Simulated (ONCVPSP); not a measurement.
## Varying the ONCV potential for At

Base potential:

astatine, optimised norm-conserving Vanderbilt (ONCV), made with ONCVPSP 4.0.1 (LDA (Perdew-Wang 92), scalar-relativistic). Core [Xe] 4f14, reference 5d10 6s2 6p5. Waves: 6s: rc 1.85 bohr, ncon 4, nbas 8, qcut 3 1/bohr, 2 projectors, debl 2.1 Ha; 6p: rc 1.75 bohr, ncon 4, nbas 8, qcut 3.8 1/bohr, 2 projectors, debl 1.4 Ha; 5d: rc 1.25 bohr, ncon 3, nbas 7, qcut 8.7 1/bohr, 2 projectors, debl 0.4 Ha. Local part: polynomial inside 0.85 bohr (lpopt 3, dvloc0 1 Ha). Core correction: polynomial model core, fcfact 0.2.

In the d channel the program set the typed energies aside and used -1.460, 0.250 Ha.

All-electron outer shells of the reference configuration (LDA (PZ), scalar-relativistic, ld1.x):

```tsv
shell	level (eV)	outermost node (bohr)	outermost maximum (bohr)
5s	-186.73	0.43	0.74
5p	-116.90	0.46	0.81
5d	-39.73	0.49	0.97
6s	-19.66	0.93	1.70
6p	-6.85	1.07	2.16
```

Cutoffs, loose and tight: the cutoffs (Ha) at which the residual kinetic energy of the hardest occupied pseudo-wave falls to 1 and 0.1 mHa per electron. They do not see the model core or the augmentation charge, which bear on the density cutoff. Test errors are all-electron minus pseudo excitation energies from the reference, over the configurations 5d10 6s2 6p4; 5d10 6s2 6p3; 5d10 6s2 6p2; 5d9 6s2 6p6. A dash means not determined; rows that change the core or the reference have their own tests.

A true bound ghost makes a file unfit for plane-wave use even where its test errors are small: the radial tests pick states by their node count and pass the ghost by.

| change | outcome | cutoff, loose | cutoff, tight | bound ghosts | GHOST(+) flags above zero | largest test error (meV) |
| --- | --- | --- | --- | --- | --- | --- |
| base | generated, projector energies reset by the program | 43 Ha | 66 Ha | s, p | s, p | -258 |
| d: qcut 12.5 | generated, projector energies reset by the program | 43 Ha | 66 Ha | s, p | s, p | -255 |
| s: debl 0.8 | generated, projector energies reset by the program | 43 Ha | 66 Ha | s, p | s, p | -257 |
| p: nbas 7 | generated, projector energies reset by the program | 43 Ha | 52 Ha | s, p | s, p | -252 |
| functional PBE | generated, projector energies reset by the program | 42 Ha | 66 Ha | s, p | s, p | -278 |

(1) What comes out with this change to the base: p: rc 2.26?

Results:

(1) outcome: generated, projector energies reset by the program; cutoff, loose: 43 Ha; cutoff, tight: 52 Ha; bound ghosts: s, p; GHOST(+) flags above zero: s; largest test error (meV): -213.

Time and hardware: 6 timed runs behind this took 3.8 to 4 s of wall time each (median 4 s), on one thread (processor not recorded).
